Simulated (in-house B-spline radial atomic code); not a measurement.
RPA and G0W0 for the hassium ion Hs⁸⁺, [Rn] 5f14, as one setting changes: the highest l of the empty states. Start: Hartree-Fock. A dash marks a level of low quasi-particle weight. Computed with a B-spline radial code for spherical atoms: all electrons, scalar-relativistic (spin-free one-electron X2C), finite nucleus, each spin shell either full or empty, empty states to the listed l with an (l + 1/2)⁻⁴ tail; G0W0 by contour deformation at full frequency.

Without the two-electron picture change, the correlation of inner shells comes somewhat too large for so heavy an element.

```csv
highest l of the empty states,RPA summed (Eh),RPA extrapolated (Eh),G0W0 level (eV)
5,-7.8245,-9.4889,6p -159.13
6,?,?,?
7,-8.8015,-9.5064,6p -159.40
8,-9.0035,-9.4826,6p -159.41
9,?,?,?
10,-9.1996,-9.428,6p -159.39
11,-9.2478,-9.41,6p -159.39
```

**Question.** What belongs in the row for 9?

**Answer.** RPA summed (Eh): -9.1242; RPA extrapolated (Eh): -9.4504; G0W0 level (eV): 6p -159.40.

**Question.** What belongs in the row for 6?

**Answer.** RPA summed (Eh): -8.4567; RPA extrapolated (Eh): -9.5423; G0W0 level (eV): 6p -159.46.

Cost: 7 timed runs behind this needed 5.3 to 10 s of wall time each (median 7.8 s), on one thread (processor not recorded).
